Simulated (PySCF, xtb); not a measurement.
C3H7BO2, SMILES OCB1CCO1. Other conformers were not sampled.

Harmonic wavenumbers (cm⁻¹) from GFN2-xTB (xtb 6.7.1) at its own minimum, in rising order: 54, 136, 162, 199, 325, 392, 619, 678, 813, 846, 908, 1008, 1032, 1055, 1099, 1124, 1150, 1165, 1176, 1225, 1254, 1288, 1337, 1442, 1465, 1471, 2846, 2925, 2964, 2976, 3029, 3036, 3564.

### Question
What does B3LYP-D3(BJ)/def2-SVP in PySCF give at its own minimum? (Estimate from the structure and the level; the computed values follow.)

### Answer
96, 146, 161, 248, 335, 404, 641, 672, 814, 836, 956, 964, 968, 1049, 1092, 1154, 1166, 1189, 1204, 1259, 1323, 1381, 1406, 1428, 1456, 1501, 2915, 3026, 3053, 3078, 3116, 3136, 3810. Paired by order, the mean absolute difference is 47 cm⁻¹ and the zero-point energies are 64.0 and 65.7 kcal/mol.
